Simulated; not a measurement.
## Which method gave which barrier?

Saddle point of CH₆BNO, closed shell (CH₆BNO ([CH3][NH][BH][OH]) → CH₅N ([CH3][NH2]) + BHO ([BH][O]) (still joined by a long B–N bond); bonds formed: N2–H5; bonds broken: O4–H5; bonds weakened to dative contacts: B1–N2), PBE0-D4/def2-TZVP structure:

B1  (-1.031, 0.964, 0.203)
N2  (0.376, 0.362, -0.134)
C3  (0.635, -1.053, 0.116)
O4  (-1.468, 1.266, -0.986)
H5  (-0.271, 0.747, -1.154)
H6  (-1.484, 1.056, 1.306)
H7  (1.165, 0.940, 0.133)
H8  (0.752, -1.263, 1.182)
H9  (1.534, -1.380, -0.409)
H10  (-0.208, -1.637, -0.258)
(Å)

Computed with an electronic-structure code (basis: def2-TZVPP, with def2-QZVPP for the basis limit); correlated methods freeze the cores. B3LYP uses VWN-RPA correlation. Extrapolation: Hartree–Fock as exp(−7.88 √X), correlation as X^−2.97. Four methods, as single points on the PBE0-D4 structures, gave these electronic barriers from the start structure: 183.0, 190.3, 198.1, 255.4 kJ/mol.

Task: The methods were, in alphabetical order, B3LYP-D4, BLYP-D4, HF, MP2. Which gave which? (Judge from chemistry; the calculation decides.)

Result: The calculation gives: BLYP-D4 183.0; MP2 190.3; B3LYP-D4 198.1; HF 255.4 kJ/mol. For comparison, CCSD(T) at an estimated basis limit (MP2 extrapolated from triple and quadruple zeta, plus CCSD(T) − MP2 in triple zeta) gives 198.7 kJ/mol.

The T1 diagnostic stays at or below 0.016.

Labels in which every atom is bracketed show which atoms are joined, not bond orders.

For scale, one of the runs: CCSD(T)/def2-TZVPP, 208 basis functions, launched by `dft run in.yaml --threads 4 --pin off --events-out ev --progress --plain --max-ram 9574MiB`. Hardware: 4 CPU threads of an Arm Neoverse V2, shared host. Wall time 43 s; peak host memory 3 GiB.
